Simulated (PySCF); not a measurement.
A PySCF script (with the pyscf-properties extension) for the NMR shieldings of `B(OC)Br`, CH4BBrO, on a GFN2-xTB geometry:

```python
import basis_set_exchange as bse
import numpy as np
from pyscf import gto, dft
from pyscf.prop import nmr

atoms = """
C    -1.053458    0.317711    0.112787
O    -0.098890   -0.718884    0.106022
B     1.191692   -0.648406   -0.095244
Br    2.101001    0.982230   -0.442992
H    -0.595010    1.297992   -0.045271
H    -1.564368    0.302125    1.077006
H    -1.777755    0.120771   -0.679627
H     1.805846   -1.644128   -0.057246
"""
names = dict.fromkeys(["C", "O", "B", "Br", "H"], "pcSseg-1")
basis = {el: gto.basis.parse(bse.get_basis(n, elements=[el], fmt="nwchem")) for el, n in names.items()}
mol = gto.M(atom=atoms, basis=basis, charge=0, verbose=0)
mf = dft.RKS(mol, xc="PBE0")
mf.grids.level = 2
mf.grids.alignment = dft.numint.BLKSIZE   # the property module wants whole blocks of grid points
mf.conv_tol = 1e-9
mf.kernel()

calc = nmr.RKS(mf)   # GIAO
C = mf.mo_coeff
Co = C[:, mf.mo_occ > 0]
resp = mf.gen_response(singlet=True, hermi=2)
def vind(x):   # induced exchange potential for any number of trial vectors
    d = np.einsum("pi,xij,qj->xpq", C, 2 * x.reshape(-1, C.shape[1], Co.shape[1]), Co, optimize=True)
    return np.einsum("xpq,pi,qj->xij", resp(d - d.transpose(0, 2, 1)), C, Co, optimize=True).ravel()
mo1, _ = nmr.rhf.solve_mo1(calc, with_cphf=vind)
sigma = calc.kernel(mo1)
for i, s in enumerate(sigma):   # ppm
    print("%2d %-2s %9.2f" % (i, mol.atom_pure_symbol(i), np.trace(s) / 3))
```

Problem. What does it print?

Solution. 
```
 0 C     130.57
 1 O     149.06
 2 B      62.68
 3 Br   2395.21
 4 H      26.67
 5 H      27.70
 6 H      27.71
 7 H      26.19
```

These numbers come from an equivalent density-fitted implementation of the same equations, which agrees with the script to about 0.01 ppm for H and up to a few tenths of a ppm for heavy atoms, so last digits may differ.

Relativistic effects, spin–orbit coupling among them, are left out; they matter for Br and for the light atoms bonded to it.

Size and cost of the density-fitted run: 112 basis functions, 13 s wall time on 1 thread of an x86-64 server CPU, shared host.
